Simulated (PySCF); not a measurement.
H5GeSi, charge +1, singlet, at a GFN2-xTB geometry (a state made from the parent by changing its charge); PySCF with R2SCAN/STO-3G.

PySCF was given this input:
```python
from pyscf import gto, scf, dft

mol = gto.Mole()
mol.atom = '''
    Si   -1.701018    0.206065   -0.022164
    Ge    0.813774   -0.098325    0.010553
    H    -2.077918   -0.816519   -1.005259
    H    -1.792476    1.607455   -0.450972
    H    -2.020471   -0.083041    1.380915
    H     1.691924   -1.327823    0.387925
    H     1.972424    0.881402   -0.340001
'''
mol.basis = 'sto-3g'
mol.charge = 1
mol.spin = 0
mol.verbose = 4
mol.build()

mf = dft.RKS(mol)
mf.xc = 'r2scan'
mf.conv_tol = 1e-12
mf.kernel()
mf.analyze()
```

Problem. Predict the main parts of the log of this PySCF run.

Solution. 
```
PySCF version 2.14.0

[INPUT] verbose = 4
[INPUT] num. atoms = 7
[INPUT] num. electrons = 50
[INPUT] charge = 1
[INPUT] spin (= nelec alpha-beta = 2S) = 0
[INPUT] symmetry False subgroup None
[INPUT] Mole.unit = angstrom
[INPUT] Symbol           X                Y                Z      unit          X                Y                Z       unit  Magmom
[INPUT]  1 Si    -1.701018000000   0.206065000000  -0.022164000000 AA   -3.214458152955   0.389406413858  -0.041883889825 Bohr   0.0
[INPUT]  2 Ge     0.813774000000  -0.098325000000   0.010553000000 AA    1.537809987292  -0.185807321198   0.019942279793 Bohr   0.0
[INPUT]  3 H     -2.077918000000  -0.816519000000  -1.005259000000 AA   -3.926695929304  -1.542997285504  -1.899664194254 Bohr   0.0
[INPUT]  4 H     -1.792476000000   1.607455000000  -0.450972000000 AA   -3.387288724856   3.037649707563  -0.852213569847 Bohr   0.0
[INPUT]  5 H     -2.020471000000  -0.083041000000   1.380915000000 AA   -3.818136832626  -0.156924747110   2.609551151304 Bohr   0.0
[INPUT]  6 H      1.691924000000  -1.327823000000   0.387925000000 AA    3.197272983579  -2.509221811898   0.733072006872 Bohr   0.0
[INPUT]  7 H      1.972424000000   0.881402000000  -0.340001000000 AA    3.727341161519   1.665608385644  -0.642508772078 Bohr   0.0

nuclear repulsion = 152.170004750748
number of shells = 18
number of NR pGTOs = 96
number of NR cGTOs = 32
basis = sto-3g
ecp = {}

******** <class 'pyscf.dft.rks.RKS'> ********
method = RKS
initial guess = minao
damping factor = 0
level_shift factor = 0
DIIS = <class 'pyscf.scf.diis.CDIIS'>
diis_start_cycle = 1
diis_space = 8
diis_damp = 0
SCF conv_tol = 1e-12
SCF conv_tol_grad = None
SCF max_cycles = 50
direct_scf = True
direct_scf_tol = 1e-13
XC library pyscf.dft.libxc version 7.1.2
    S. Lehtola, C. Steigemann, M. J. T. Oliveira, and M. A. L. Marques,  SoftwareX 7, 1–5 (2018)
XC functionals = r2scan
    J. W. Furness, A. D. Kaplan, J. Ning, J. P. Perdew, and J. Sun,  J. Phys. Chem. Lett. 11, 8208–8215 (2020)
    J. W. Furness, A. D. Kaplan, J. Ning, J. P. Perdew, and J. Sun,  J. Phys. Chem. Lett. 11, 9248–9248 (2020)
    J. W. Furness, A. D. Kaplan, J. Ning, J. P. Perdew, and J. Sun,  J. Phys. Chem. Lett. 11, 8208–8215 (2020)
    J. W. Furness, A. D. Kaplan, J. Ning, J. P. Perdew, and J. Sun,  J. Phys. Chem. Lett. 11, 9248–9248 (2020)
radial grids:
    Treutler-Ahlrichs [JCP 102, 346 (1995); DOI:10.1063/1.469408] (M4) radial grids

becke partition: Becke, JCP 88, 2547 (1988); DOI:10.1063/1.454033
pruning grids: <function nwchem_prune>
grids dens level: 3
symmetrized grids: False
atomic radii adjust function: <function treutler_atomic_radii_adjust>
small_rho_cutoff = 0
Set gradient conv threshold to 1e-06
Initial guess from minao.
tot grids = 88864
init E= -2339.45365698019
  HOMO = -0.471581187186126  LUMO = -0.374355371743544  gap/eV = 2.64565
cycle= 1 E= -2341.90025004591  delta_E= -2.45  |g|= 0.36  |ddm|= 2.68
  HOMO = -0.18101662593552  LUMO = -0.174548394515877  gap/eV = 0.17601
cycle= 2 E= -2338.74484502216  delta_E= 3.16  |g|= 2.93  |ddm|= 3.85
  HOMO = -0.374915589797691  LUMO = -0.274313046895497  gap/eV = 2.73753
cycle= 3 E= -2341.94983141948  delta_E= -3.2  |g|= 0.156  |ddm|= 3.53
  HOMO = -0.376241191855563  LUMO = -0.305593868842613  gap/eV = 1.92241
cycle= 4 E= -2341.96235116776  delta_E= -0.0125  |g|= 0.0375  |ddm|= 0.42
  HOMO = -0.378854498565141  LUMO = -0.306949958449857  gap/eV = 1.95662
cycle= 5 E= -2341.96295432825  delta_E= -0.000603  |g|= 0.00866  |ddm|= 0.082
  HOMO = -0.377664876394688  LUMO = -0.304944048704699  gap/eV = 1.97883
cycle= 6 E= -2341.96299308779  delta_E= -3.88e-05  |g|= 0.000416  |ddm|= 0.0184
  HOMO = -0.377729095523468  LUMO = -0.304903978119121  gap/eV = 1.98167
cycle= 7 E= -2341.96299318645  delta_E= -9.87e-08  |g|= 9.95e-05  |ddm|= 0.00126
  HOMO = -0.37778505550832  LUMO = -0.304926016055234  gap/eV = 1.98260
cycle= 8 E= -2341.96299319353  delta_E= -7.08e-09  |g|= 8.29e-06  |ddm|= 0.00029
  HOMO = -0.377788948261666  LUMO = -0.304926512720242  gap/eV = 1.98269
cycle= 9 E= -2341.96299319357  delta_E= -3.27e-11  |g|= 2.34e-06  |ddm|= 2.61e-05
  HOMO = -0.377789002460205  LUMO = -0.304926326903978  gap/eV = 1.98269
cycle= 10 E= -2341.96299319357  delta_E= -5.91e-12  |g|= 2.29e-07  |ddm|= 6.34e-06
  HOMO = -0.377789022266268  LUMO = -0.304926348352677  gap/eV = 1.98269
cycle= 11 E= -2341.96299319357  delta_E= 4.55e-13  |g|= 9.08e-09  |ddm|= 7.18e-07
  HOMO = -0.377789012936206  LUMO = -0.304926346632894  gap/eV = 1.98269
Extra cycle  E= -2341.96299319357  delta_E= -9.09e-13  |g|= 7.11e-09  |ddm|= 3.95e-08
converged SCF energy = -2341.96299319357
**** SCF Summaries ****
Total Energy =                       -2341.962993193572856
Nuclear Repulsion Energy =             152.170004750748035
One-electron Energy =                -3570.245503001179713
Two-electron Energy =                 1076.112505056858936
Two-electron Coulomb Energy =         1178.347079359259396
DFT Exchange-Correlation Energy =     -102.234574302400532
HOMO-LUMO gap [eV] =                     1.982694139225850
**** MO energy ****
MO #1   energy= -393.802859477803  occ= 2
MO #2   energy= -65.3060838543618  occ= 2
MO #3   energy= -48.0528235265443  occ= 2
MO #4   energy= -43.6843719491217  occ= 2
MO #5   energy= -43.6799985611865  occ= 2
MO #6   energy= -43.6793220234091  occ= 2
MO #7   energy= -5.7555324468531   occ= 2
MO #8   energy= -5.26205177526463  occ= 2
MO #9   energy= -3.9731961644812   occ= 2
MO #10  energy= -3.95763697747787  occ= 2
MO #11  energy= -3.95540793949297  occ= 2
MO #12  energy= -3.55251501780746  occ= 2
MO #13  energy= -3.54811690315412  occ= 2
MO #14  energy= -3.54779587228126  occ= 2
MO #15  energy= -0.714967827923173 occ= 2
MO #16  energy= -0.65794217191855  occ= 2
MO #17  energy= -0.519414055597201 occ= 2
MO #18  energy= -0.498327446090682 occ= 2
MO #19  energy= -0.491828765888523 occ= 2
MO #20  energy= -0.466539198907678 occ= 2
MO #21  energy= -0.40399817371794  occ= 2
MO #22  energy= -0.395406040183607 occ= 2
MO #23  energy= -0.39444902639361  occ= 2
MO #24  energy= -0.383199483698235 occ= 2
MO #25  energy= -0.377789012936206 occ= 2
MO #26  energy= -0.304926346632894 occ= 0
MO #27  energy= -0.136281628879691 occ= 0
MO #28  energy= -0.0136635296786549 occ= 0
MO #29  energy= 0.0110177943024496 occ= 0
MO #30  energy= 0.110181163215366  occ= 0
MO #31  energy= 0.127553228337384  occ= 0
MO #32  energy= 0.141355570574272  occ= 0
 ** Mulliken pop on meta-lowdin orthogonal AOs  **
 ** Mulliken pop  **
pop of  0 Si 1s           1.99999
pop of  0 Si 2s           1.99946
pop of  0 Si 3s           1.20112
pop of  0 Si 2px          1.99829
pop of  0 Si 2py          1.99802
pop of  0 Si 2pz          1.99802
pop of  0 Si 3px          0.57812
pop of  0 Si 3py          0.84538
pop of  0 Si 3pz          0.84414
pop of  1 Ge 1s           2.00000
pop of  1 Ge 2s           1.99995
pop of  1 Ge 3s           1.99992
pop of  1 Ge 4s           1.48404
pop of  1 Ge 2px          1.99999
pop of  1 Ge 2py          1.99999
pop of  1 Ge 2pz          1.99999
pop of  1 Ge 3px          1.99796
pop of  1 Ge 3py          1.99827
pop of  1 Ge 3pz          1.99801
pop of  1 Ge 4px          1.03946
pop of  1 Ge 4py          0.87642
pop of  1 Ge 4pz          0.12354
pop of  1 Ge 3dxy         1.94394
pop of  1 Ge 3dyz         1.99090
pop of  1 Ge 3dz^2        1.96592
pop of  1 Ge 3dxz         1.99323
pop of  1 Ge 3dx2-y2      1.98271
pop of  2 H 1s            1.04050
pop of  3 H 1s            1.04531
pop of  4 H 1s            1.04069
pop of  5 H 1s            1.00854
pop of  6 H 1s            1.00815
 ** Mulliken atomic charges  **
charge of    0Si =      0.53745
charge of    1Ge =      0.60574
charge of    2H =     -0.04050
charge of    3H =     -0.04531
charge of    4H =     -0.04069
charge of    5H =     -0.00854
charge of    6H =     -0.00815

WARN: System has nonzero charge 1; the dipole moment is origin-dependent.
Location of origin: [0. 0. 0.]

Dipole moment(X, Y, Z, Debye): -0.35172,  0.00394,  0.00621
```
